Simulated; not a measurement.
Reactions of CH$_{5}$BZn, SMILES `C[BH][ZnH]`.

Gas-phase electronic energies from the program, PBE0-D4/def2-TZVP geometries. CCSD(T)/CBS is the MP2 limit (def2-TZVPP, def2-QZVPP) plus CCSD(T) − MP2 in def2-TZVPP, frozen cores. This one scheme is used for every species. Functionals use def2-TZVPP. B3LYP here is the variant with VWN-RPA as its local correlation; programs differ in this. For Ge outer-core shells are correlated without core-valence functions, which leaves a few kJ/mol of doubt a bond. Scalar relativity is left out up to krypton. Each species was taken in one conformer, which may not be the lowest.

| reaction | B3LYP-D4 (kJ/mol) |
| --- | --- |
| `C[BH][ZnH]` + `[CH3][Ge]([OH])([F])[F]` → `C[B](C)[ZnH]` + `[OH][GeH]([F])[F]` | 4 |
| `C[BH][ZnH]` + H₂S → `CBS` + `[ZnH2]` | -129 |
| `C[BH][ZnH]` + `BS` → `B[S][ZnH]` + `BC` | -117 |
| `C[BH][ZnH]` + `C[SiH3]` → `CB[SiH2]C` + `[ZnH2]` | -6 |
| `C[BH][ZnH]` + `C[SiH2]O` → `O[SiH2][CH2][ZnH]` + `BC` | -32 |
| `C[BH][ZnH]` + NH₃ → `[NH2][ZnH]` + `BC` | -46 |
| `C[BH][ZnH]` + `O[SiH2]N[SiH3]` → `O[SiH2][BH][ZnH]` + `CN[SiH3]` | 165 |
| `C[BH][ZnH]` + `C[SiH2]N` → `C[SiH2][NH][ZnH]` + `BC` | -67 |
| `C[BH][ZnH]` + `CS[SiH3]` → `CB[SiH2]SC` + `[ZnH2]` | -16 |
| `C[BH][ZnH]` + `OBCO` → `O[CH2][ZnH]` + `CBBO` | 47 |

(1) Give the CCSD(T)/CBS values in the same order. (An estimate is asked.)

Largest T1 diagnostic: 0.017, for `B[S][ZnH]`.

## Answers

(1) The calculation gave: 9, -125, -125, -3, -38, -49, 169, -72, -12, 51 kJ/mol.

Wall-clock times of runs on species here (3 to 14 atoms): PBE0-D4/def2-TZVPP single point (26 runs), 0.25 to 5.5 s each; PBE0-D4/def2-TZVP vibrational analysis (22 runs), 2.9 s to 4.3 min each. They ran on 2 to 4 threads of various AMD EPYC, Arm Neoverse and Intel Xeon processors (where recorded). Some hosts were shared with other jobs. The program was a development build.
